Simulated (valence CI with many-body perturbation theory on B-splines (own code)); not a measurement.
# E1 transitions of Fm LXVIII

Method: relativistic CI+MBPT: five valence electrons over a frozen Dirac-Fock core [Ar] 3d10, radial functions for each j: 11 s, 11 p, 10 d, 8 f, 5 g, 2 h, with the one-electron correlation potential Σ1 (screened to all orders), the two-electron term Σ2, the three-electron term Σ3, Breit, model QED; selected single and double excitations, second order for the rest, scaled by the run's own slope (own B-spline code, finite nucleus).

The last digits are not significant, and no measured levels were compared; by estimate large intervals hold to a few tenths of a per cent, small ones and those within an open d or f shell to about a per cent. Among the levels kept, up to 2100 cm⁻¹ of a level comes from second order outside the variational space, and about a tenth of that is noise between levels of different J, which matters for small intervals.

Lines 51 to 100 of 545 in falling wavelength, among levels below 109.07 Ry, chosen from the strongest by gf and those to the six lowest levels. Wavelengths and rates use the calculated energies. Electric multipoles are in the length gauge with retardation, E1 and E2 with the static RPA response of the core. Weak lines are less certain than strong ones. Lines between different terms over intervals too small for the method are left out, as are lines whose strength nearly cancels. Where a level lies close to another of its J and parity, the split of strength between their lines is uncertain. The highest levels of a list are the least certain.

Levels are named by their leading jj configuration (3d3/2^4 stands for four electrons in 3d with j = 3/2), which in mixed levels can hold well under half, so a name can repeat and another be missing. Letters in brackets count levels of one name in rising energy.

| λ vac (nm) | Upper | Lower | A (s⁻¹) | S (a.u.) with core polarisation | S without |
| --- | --- | --- | --- | --- | --- |
| 6.915 | (4s 4p1/2^2 4p3/2 4f5/2) J=7/2 [b] | (4s^2 4p1/2 4p3/2 4f7/2) J=7/2 [a] | 2.18e+10 | 2.84e-02 | 2.98e-02 |
| 6.914 | (4s 4p1/2 4p3/2^2 4d3/2) J=7/2 [c] | (4s^2 4p3/2^2 4d3/2) J=7/2 | 4.74e+10 | 6.19e-02 | 6.51e-02 |
| 6.890 | (4s 4p1/2^2 4p3/2^2) J=1/2 | (4s^2 4p1/2 4p3/2^2) J=1/2 | 8.29e+10 | 2.68e-02 | 2.81e-02 |
| 6.851 | (4s 4p1/2^2 4p3/2 4d5/2) J=3/2 [b] | (4s^2 4p1/2 4p3/2 4d5/2) J=3/2 [b] | 4.88e+10 | 3.10e-02 | 3.26e-02 |
| 6.840 | (4s 4p1/2^2 4d5/2^2) J=3/2 | (4s^2 4p1/2 4d5/2^2) J=5/2 | 7.62e+10 | 4.82e-02 | 5.06e-02 |
| 6.778 | (4s 4p1/2 4p3/2^2 4d3/2) J=3/2 [e] | (4s^2 4p3/2^2 4d3/2) J=3/2 [b] | 3.38e+10 | 2.08e-02 | 2.18e-02 |
| 6.744 | (4s 4p1/2^2 4d3/2 4d5/2) J=7/2 [b] | (4s^2 4p1/2 4d3/2 4d5/2) J=9/2 | 6.49e+10 | 7.86e-02 | 8.26e-02 |
| 6.741 | (4s 4p1/2^2 4p3/2 4d5/2) J=3/2 [a] | (4s^2 4p1/2 4p3/2 4d5/2) J=5/2 [a] | 3.39e+10 | 2.05e-02 | 2.16e-02 |
| 6.727 | (4s 4p1/2^2 4p3/2 4f7/2) J=5/2 [b] | (4s^2 4p1/2 4p3/2 4f7/2) J=3/2 | 5.86e+10 | 5.28e-02 | 5.53e-02 |
| 6.724 | (4s 4p1/2^2 4d5/2^2) J=7/2 | (4s^2 4p1/2 4d5/2^2) J=9/2 | 7.41e+10 | 8.90e-02 | 9.35e-02 |
| 6.716 | (4s 4p1/2^2 4p3/2 4d5/2) J=7/2 [a] | (4s^2 4p1/2 4p3/2 4d5/2) J=9/2 | 2.69e+10 | 3.21e-02 | 3.37e-02 |
| 6.668 | (4s 4p1/2^2 4p3/2 4f7/2) J=5/2 [b] | (4s^2 4p1/2 4p3/2 4f7/2) J=5/2 [b] | 5.27e+10 | 4.62e-02 | 4.85e-02 |
| 6.665 | (4s 4p1/2^2 4d5/2^2) J=7/2 | (4s^2 4p1/2 4d5/2^2) J=7/2 | 2.54e+10 | 2.96e-02 | 3.12e-02 |
| 6.620 | (4s 4p1/2^2 4p3/2 4f5/2) J=7/2 [b] | (4s^2 4p1/2 4p3/2 4f5/2) J=9/2 | 6.45e+10 | 7.39e-02 | 7.76e-02 |
| 6.601 | (4s 4p1/2^2 4p3/2 4f7/2) J=7/2 [b] | (4s^2 4p1/2 4p3/2 4f7/2) J=9/2 [b] | 6.07e+10 | 6.90e-02 | 7.24e-02 |
| 6.572 | (4s 4p1/2^2 4p3/2 4d5/2) J=5/2 [b] | (4s^2 4p1/2 4p3/2 4d5/2) J=7/2 [b] | 8.43e+10 | 7.09e-02 | 7.45e-02 |
| 6.560 | (4s 4p1/2^2 4p3/2 4f7/2) J=7/2 [b] | (4s^2 4p1/2 4p3/2 4f7/2) J=7/2 [c] | 3.74e+10 | 4.17e-02 | 4.37e-02 |
| 6.522 | (4s 4p1/2^2 4p3/2 4f7/2) J=9/2 [b] | (4s^2 4p1/2 4p3/2 4f7/2) J=11/2 | 8.43e+10 | 1.15e-01 | 1.21e-01 |
| 6.493 | (4s 4p1/2^2 4d3/2 4d5/2) J=5/2 [b] | (4s^2 4p1/2 4d3/2 4d5/2) J=7/2 | 4.26e+10 | 3.46e-02 | 3.63e-02 |
| 6.483 | (4s 4p1/2^2 4p3/2 4d5/2) J=5/2 [b] | (4s^2 4p1/2 4p3/2 4d5/2) J=5/2 [b] | 2.98e+10 | 2.41e-02 | 2.53e-02 |
| 6.465 | (4s 4p1/2 4p3/2^3) J=1/2 | (4s^2 4p3/2^3) J=3/2 | 7.97e+10 | 2.13e-02 | 2.23e-02 |
| 6.445 | (4p1/2^2 4p3/2^3) J=3/2 | (4s 4p1/2 4p3/2^3) J=5/2 | 9.84e+10 | 5.20e-02 | 5.47e-02 |
| 6.440 | (4s 4p1/2^2 4p3/2^2) J=3/2 | (4s^2 4p1/2 4p3/2^2) J=5/2 | 9.66e+10 | 5.09e-02 | 5.35e-02 |
| 6.440 | (4s 4p1/2^2 4p3/2 4f7/2) J=7/2 [b] | (4s^2 4p1/2 4p3/2 4f7/2) J=5/2 [a] | 2.71e+10 | 2.86e-02 | 2.99e-02 |
| 6.428 | (4s 4p1/2 4p3/2^3) J=3/2 [b] | (4s^2 4p3/2^3) J=3/2 | 5.40e+10 | 2.83e-02 | 2.98e-02 |
| 6.416 | (4s 4p1/2^2 4p3/2 4f5/2) J=5/2 [b] | (4s^2 4p1/2 4p3/2 4f5/2) J=7/2 [b] | 2.90e+10 | 2.27e-02 | 2.38e-02 |
| 6.382 | (4s 4p1/2^2 4p3/2 4f5/2) J=5/2 [b] | (4s^2 4p1/2 4p3/2 4f5/2) J=7/2 [a] | 2.57e+10 | 1.98e-02 | 2.08e-02 |
| 6.366 | (4s 4p1/2^2 4p3/2 4d5/2) J=7/2 [b] | (4s^2 4p1/2 4p3/2 4d5/2) J=9/2 | 6.35e+10 | 6.47e-02 | 6.80e-02 |
| 6.348 | (4s 4p1/2^2 4p3/2 4d3/2) J=5/2 [b] | (4s^2 4p1/2 4p3/2 4d3/2) J=7/2 | 9.24e+10 | 7.00e-02 | 7.35e-02 |
| 6.317 | (4s 4p1/2^2 4p3/2 4d3/2) J=3/2 [b] | (4s^2 4p1/2 4p3/2 4d3/2) J=5/2 [a] | 5.11e+10 | 2.54e-02 | 2.67e-02 |
| 6.309 | (4s 4p1/2^2 4p3/2 4f7/2) J=9/2 [b] | (4s^2 4p1/2 4p3/2 4f7/2) J=9/2 [a] | 2.88e+10 | 3.57e-02 | 3.74e-02 |
| 6.246 | (4s 4p1/2^2 4p3/2^2) J=1/2 | (4s^2 4p1/2 4p3/2^2) J=3/2 | 5.31e+08 | 1.28e-04 | 1.33e-04 |
| 6.203 | (4s 4p1/2 4p3/2^2 4d3/2) J=5/2 [e] | (4s^2 4p3/2^2 4d3/2) J=7/2 | 7.82e+10 | 5.53e-02 | 5.80e-02 |
| 6.189 | (4s 4p1/2^2 4p3/2^2) J=3/2 | (4s^2 4p1/2 4p3/2^2) J=3/2 | 3.22e+10 | 1.50e-02 | 1.58e-02 |
| 6.080 | (4s 4p1/2 4p3/2^2 4d3/2) J=3/2 [f] | (4s^2 4p3/2^2 4d3/2) J=5/2 | 5.51e+10 | 2.45e-02 | 2.57e-02 |
| 6.079 | (4s 4p1/2^2 4p3/2 4d5/2) J=7/2 [b] | (4s^2 4p1/2 4p3/2 4d5/2) J=7/2 [a] | 2.96e+10 | 2.63e-02 | 2.76e-02 |
| 5.636 | (4s 4p1/2 4p3/2^2 4d3/2) J=3/2 [a] | (4s 4p1/2 4p3/2^3) J=5/2 | 5.55e+10 | 1.96e-02 | 2.06e-02 |
| 5.556 | (4s 4p1/2^2 4d3/2^2) J=3/2 | (4s 4p1/2^2 4p3/2 4d3/2) J=5/2 [b] | 5.33e+10 | 1.80e-02 | 1.89e-02 |
| 5.348 | (4s^2 4p1/2 4p3/2 4d3/2) J=3/2 [a] | (4s^2 4p1/2 4p3/2^2) J=1/2 | 1.36e+10 | 4.11e-03 | 4.29e-03 |
| 5.348 | (4s^2 4p1/2 4p3/2 4d3/2) J=1/2 [a] | (4s^2 4p1/2 4p3/2^2) J=1/2 | 1.30e+10 | 1.97e-03 | 2.05e-03 |
| 5.183 | (4s 4p1/2^2 4d3/2^2) J=5/2 | (4s 4p1/2^2 4p3/2 4d3/2) J=3/2 [b] | 3.94e+10 | 1.63e-02 | 1.70e-02 |
| 5.143 | (4s^2 4p1/2 4p3/2 4d3/2) J=5/2 [a] | (4s^2 4p1/2 4p3/2^2) J=5/2 | 3.24e+10 | 1.30e-02 | 1.36e-02 |
| 5.111 | (4s^2 4p1/2 4p3/2 4d3/2) J=3/2 [a] | (4s^2 4p1/2 4p3/2^2) J=5/2 | 3.48e+10 | 9.17e-03 | 9.57e-03 |
| 5.002 | (4s^2 4p1/2 4d3/2 4f7/2) J=11/2 | (4s^2 4p1/2 4p3/2 4f7/2) J=9/2 [b] | 2.10e+10 | 1.55e-02 | 1.62e-02 |
| 4.975 | (4s^2 4p1/2 4d3/2 4f7/2) J=11/2 | (4s^2 4p1/2 4p3/2 4f7/2) J=11/2 | 4.50e+10 | 3.28e-02 | 3.42e-02 |
| 4.967 | (4s^2 4p1/2 4p3/2 4d3/2) J=7/2 | (4s^2 4p1/2 4p3/2^2) J=5/2 | 9.13e+09 | 4.42e-03 | 4.61e-03 |
| 4.951 | (4s^2 4p1/2 4p3/2 4d3/2) J=3/2 [a] | (4s^2 4p1/2 4p3/2^2) J=3/2 | 1.96e+10 | 4.70e-03 | 4.89e-03 |
| 4.951 | (4s^2 4p1/2 4p3/2 4d3/2) J=1/2 [a] | (4s^2 4p1/2 4p3/2^2) J=3/2 | 2.36e+10 | 2.83e-03 | 2.95e-03 |
| 4.943 | (4s^2 4p1/2^2 4d3/2) J=3/2 | (4s^2 4p1/2^2 4p3/2) J=3/2 | 5.68e+10 | 1.35e-02 | 1.41e-02 |
| 4.886 | (4s 4p1/2^2 4d3/2 4d5/2) J=7/2 [b] | (4s 4p1/2^2 4p3/2 4d5/2) J=7/2 [a] | 4.49e+10 | 2.07e-02 | 2.16e-02 |

The run behind this took 5 min of wall time on one thread of Arm Neoverse V2. The host was shared with other jobs.
